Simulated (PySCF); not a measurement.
Stepwise substitution at one centre (In N(CH3)2-H). Isolated molecules, 0 K electronic values unless said otherwise. One relaxed conformer stands for each flexible species; it need not be the lowest. Strings in code marks are SMILES.

All values below come from TPSSh-D3(BJ)/def2-TZVP // CAM-B3LYP-D3(BJ)/def2-SVP (PySCF 2.14.0). 

| species | HOMO (eV) | LUMO (eV) |
|---|---|---|
| 0 of 3 N(CH3)2 replaced by H | -4.93 | -1.01 |
| 1 of 3 N(CH3)2 replaced by H (`[N](C)([InH][N](C)C)C` (C–N–In–N torsion -170°, N–In–N–C torsion 9°)) | -4.93 | -0.91 |
| 2 of 3 N(CH3)2 replaced by H (`C[N](C)[InH2]`) | -5.31 | -1.47 |
| 3 of 3 N(CH3)2 replaced by H (`[InH3]`) | -7.63 | -2.17 |
